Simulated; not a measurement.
The thallium ion Tl+, configuration [Xe] 4f14 5d8 6s2 6p2 (not the ground configuration).

Calculated with a radial shooting solver on a logarithmic mesh with Libxc functionals: Dirac Kohn-Sham, SOGGA, spin-unpolarised, spherical densities, point nucleus; open shells fill j = l - 1/2 first.

Energy parts (hartree):
part                       energy
total                 -20281.4191
kinetic                23511.2559
electron-nucleus      -51217.4728
Hartree                 7799.7672
exchange-correlation    -374.9694

Orbitals (lengths in bohr, moments of r in powers of bohr; <r^-3> diverges for s and p1/2; r(90%) holds 90 % of the orbital's charge):
orbital  occ.  eigenvalue (hartree)   <1/r>  r(90%)  <r^-3>      <r>
1s1/2       2             -3141.277   99.52  0.0299       -  0.01632
2s1/2       2             -559.3775   24.55   0.107       -  0.06806
2p1/2       2             -536.9348   24.49  0.0934       -  0.05590
2p3/2       4             -461.0523   19.69   0.105   22390  0.06469
3s1/2       2             -133.9990   9.003   0.261       -   0.1770
3p1/2       2             -123.8931   8.911   0.252       -   0.1674
3p3/2       4             -107.0235   7.656   0.275    5258   0.1835
3d3/2       4             -90.37055   7.557   0.248   921.7   0.1595
3d5/2       6             -86.76764   7.275   0.255   756.4   0.1644
4s1/2       2             -30.40714   3.819   0.562       -   0.3915
4p1/2       2             -26.05689   3.709   0.571       -   0.3931
4p3/2       4             -21.95196   3.273   0.620    1284   0.4276
4d3/2       4             -14.85916   3.075   0.646   203.5   0.4334
4d5/2       6             -14.09339   2.976   0.662   163.1   0.4445
4f5/2       6              -4.93289   2.626   0.740   35.26   0.4641
4f7/2       8              -4.76369   2.588   0.750   33.44   0.4706
5s1/2       2              -5.44117   1.580    1.24       -   0.8739
5p1/2       2              -3.97137   1.458    1.35       -   0.9347
5p3/2       4              -3.21139   1.300    1.48   234.6    1.025
5d3/2       4              -1.17981   1.018    1.95   24.54    1.291
5d5/2       4              -1.08983  0.9809    2.02   19.17    1.335
6s1/2       2              -0.74466  0.5769    3.23       -    2.230
6p1/2       2              -0.44386  0.4722    3.98       -    2.696
6p3/2       0              -0.36998  0.4190    4.44   22.18    3.008

The highest occupied level is 6p1/2 at -12.078 eV. Summed over all electrons, <r^2> = 60.21 bohr^2, which gives a Langevin (diamagnetic) susceptibility term of -47.7 x 10^-6 cm^3/mol. The density falls to 0.001 e/bohr^3 at r = 4.31 bohr.

Run time: the calculation behind this needed 0.26 s (wall time) on one thread (processor not recorded).
